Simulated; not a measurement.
Program: an electronic-structure code.

Input:

```yaml
crystal:
  lattice:
    - [0.0, 5.43, 5.43]
    - [5.43, 0.0, 5.43]
    - [5.43, 5.43, 0.0]
  atoms:
    - { symbol: Si, position: [0.0, 0.0, 0.0] }
    - { symbol: Si, position: [0.125, 0.125, 0.125] }
    - { symbol: Si, position: [0.0, 0.0, 0.5] }
    - { symbol: Si, position: [0.125, 0.125, 0.625] }
    - { symbol: Si, position: [0.0, 0.5, 0.0] }
    - { symbol: Si, position: [0.125, 0.625, 0.125] }
    - { symbol: Si, position: [0.0, 0.5, 0.5] }
    - { symbol: Si, position: [0.125, 0.625, 0.625] }
    - { symbol: Si, position: [0.5, 0.0, 0.0] }
    - { symbol: Si, position: [0.625, 0.125, 0.125] }
    - { symbol: Si, position: [0.5, 0.0, 0.5] }
    - { symbol: Si, position: [0.625, 0.125, 0.625] }
    - { symbol: Si, position: [0.5, 0.5, 0.0] }
    - { symbol: Si, position: [0.625, 0.625, 0.125] }
    - { symbol: Si, position: [0.5, 0.5, 0.5] }
    - { symbol: Si, position: [0.625, 0.625, 0.625] }
    - { symbol: Ti, position: [0.250395, 0.7558197, 0.7465073] }
basis:
  ecutwfc: 420.0
kpoints:
  mp_grid: { grid: [2, 2, 2] }
hamiltonian:
  xc: lda
  pseudopotentials: { kind: paw, paw: { folder: soft_1 } }
scf:
  occupations: { method: gaussian, width: 0.05 }
  lower_state_search: "off"
  max_iter: 5
neb:
  images: 3
  f_tol: 0.05
  max_iterations: 8
  order_check: false
  final_atoms:
    - { symbol: Si, position: [0.0, 0.0, 0.0] }
    - { symbol: Si, position: [0.125, 0.125, 0.125] }
    - { symbol: Si, position: [0.0, 0.0, 0.5] }
    - { symbol: Si, position: [0.125, 0.125, 0.625] }
    - { symbol: Si, position: [0.0, 0.5, 0.0] }
    - { symbol: Si, position: [0.125, 0.625, 0.125] }
    - { symbol: Si, position: [0.0, 0.5, 0.5] }
    - { symbol: Si, position: [0.125, 0.625, 0.625] }
    - { symbol: Si, position: [0.5, 0.0, 0.0] }
    - { symbol: Si, position: [0.625, 0.125, 0.125] }
    - { symbol: Si, position: [0.5, 0.0, 0.5] }
    - { symbol: Si, position: [0.625, 0.125, 0.625] }
    - { symbol: Si, position: [0.5, 0.5, 0.0] }
    - { symbol: Si, position: [0.625, 0.625, 0.125] }
    - { symbol: Si, position: [0.5, 0.5, 0.5] }
    - { symbol: Si, position: [0.625, 0.625, 0.625] }
    - { symbol: Ti, position: [0.3653773514, 0.873270085, 0.3857307062] }
```

Command:

```bash
$ dft run input.yaml --threads 1 --pin off --max-ram 3072MiB --backend cpu --events-out ev --progress --plain --runs-dir out
```

Problem. Does this input run?

Solution. No converged result was reached.

```
[...]
Error: did not converge after 5 iterations: dr2 = 7.04e-3 (threshold 1.00e-7), under the density mixer `msr1`, which `scf.mixing.algorithm: auto` chose by the deck's other keys (type `scf.mixing.algorithm: msr1` to keep it); raise `scf.max_iter`, which need not help a stalled SCF, or adjust the mixing (`scf.mixing`) or, under a smearing, its width (`scf.occupations.width`, in either direction: another width is another result) — the other mixer that `auto` picks from is left to try …
```

Cost: the LDA path search behind this (17 atoms in its input) lasted 5.7 s of wall time on one thread of Arm Neoverse V2, with a peak memory of 0.48 GiB. The host was shared with other jobs. The program was a development build.
